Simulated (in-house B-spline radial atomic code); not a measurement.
**Binding energies in Db LXIX (Db68+)**

NIST's tabulated ground configuration is [Kr] 4d1; each binding energy is the energy of the ion with one electron taken from that subshell, relaxed, less that of the parent. Method: Dirac-Hartree-Fock, average of configuration, Fermi nucleus of rms radius 5.95995 fm. Calculated with an all-electron radial atomic-structure program (B-spline basis). Energies include first-order Breit, QED and recoil terms.

| subshell | X-ray name | binding energy (eV) | -ε (eV) | relaxation (eV) |
| --- | --- | --- | --- | --- |
| 1s | K | 165130 | 166395.6 | 74.7 |
| 2p1/2 | L2 | 35256.3 | 35476.8 | 35.1 |
| 2p3/2 | L3 | 27765.1 | 27884.6 | 26.4 |
| 3s | M1 | 12652.8 | 12702.0 | 6.8 |
| 3p1/2 | M2 | 12204.1 | 12254.7 | 8.0 |
| 3p3/2 | M3 | 10343 | 10370.1 | 5.7 |
| 4s | N1 | 6027.8 | 6043.1 | 0.9 |
| 4p1/2 | N2 | 5811.1 | 5826.1 | 1.1 |
| 4p3/2 | N3 | 5176.4 | 5184.2 | 0.8 |
| 4d | N4,5 | 4825.4 | 4830.2 | 0.9 |

Relaxation = -ε minus the binding energy without Breit, QED and recoil terms.

Emission lines follow as differences of binding energies, with λ = 12398.42 eV·Å / E:

```tsv
line	holes	energy (eV)	wavelength (Å)
K-L3	1s → 2p3/2	137365.1	0.090259
K-L2	1s → 2p1/2	129873.9	0.095465
K-M3	1s → 3p3/2	154787.2	0.0801
L3-M1	2p3/2 → 3s	15112.3	0.82042
```

(1) What screening constant σ does Moseley's law, E = (3/4)·13.6057 eV·(Z - σ)², need for K-L3?

Moseley's non-relativistic formula needs a falling, then negative, screening constant for heavy elements, because relativity binds the 1s electron more strongly than the formula allows.

(2) What does it cost to remove both a 3s and a 4p1/2 electron?

(3) What does it cost to remove two 1s electrons?

Answers

(1) σ = -11.02.

(2) 18587 eV, which is 123.5 eV more than the two single binding energies together.

(3) 333010 eV, which is 2753 eV more than the two single binding energies together.

Time and hardware: 18 timed runs behind this took 0.42 to 0.73 s of wall time each (median 0.55 s), on one thread (processor not recorded).
